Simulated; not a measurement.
Someone proposes this structure and relaxes it. O3Ti2, start arrangement: trapezoid, atoms in the order O-Ti-O-Ti-O.

```xyz
5

O     -2.0954    -0.7292     0.0000
Ti    -1.0477     1.0938     0.0000
O      0.0000    -0.7292     0.0000
Ti     1.0477     1.0938     0.0000
O      2.0954    -0.7292     0.0000
```
Charge 0, spin multiplicity 1.

The numbers are results of B3LYP (VWN5)-D3(BJ)/def2-TZVP, restricted, not measurements.

After 12 energy evaluations the energy has fallen by 77.1 kcal/mol and the network of the start is kept, and the end is planar, 5 bonds (2 O with 1 neighbour, 1 O with 2 neighbours, 2 Ti with 3 neighbours). The end point (C2v): saddle of order 4, 662i, 260i, 258i, 231i cm⁻¹. The lowest imaginary mode moves mainly O3, O1, O5. The symmetry of the start probably held the run here.
Displaced along the imaginary mode, the structure relaxes by a further 111.0 kcal/mol and now the atoms rearrange to a network that is three-dimensional, 8 bonds (1 O with 2 neighbours, 2 O with 3 neighbours, 2 Ti with 4 neighbours). Newly counted as bonds: O1–O3 (1.86 → 1.46 Å), O1–Ti4 (3.45 → 2.03 Å), Ti2–O5 (3.45 → 1.85 Å). The end point (Cs): minimum.

Final geometry:
```xyz
5

O     -1.3293    -0.1953     0.6609
Ti    -0.2637     0.8448    -0.7194
O     -0.6406    -1.0953    -0.2664
Ti     0.6841    -0.1057     0.9071
O      1.5530     0.5516    -0.5823
```

Another start of this set ends 114.4 kcal/mol lower at this level (three-dimensional, 7 bonds (3 O with 2 neighbours, 2 Ti with 4 neighbours); D3h). The multiplicity was held at 1; other spin states were not compared, and one may lie lower. Bonds are judged by distance (1.2 times the sum of covalent radii, 1.32 for bridging hydrogen, 1.5 where pieces are held stiffly; atoms across a flat four-ring of two O, N, S or halogen bridges, and doubly bridged s-block atoms, are not joined).
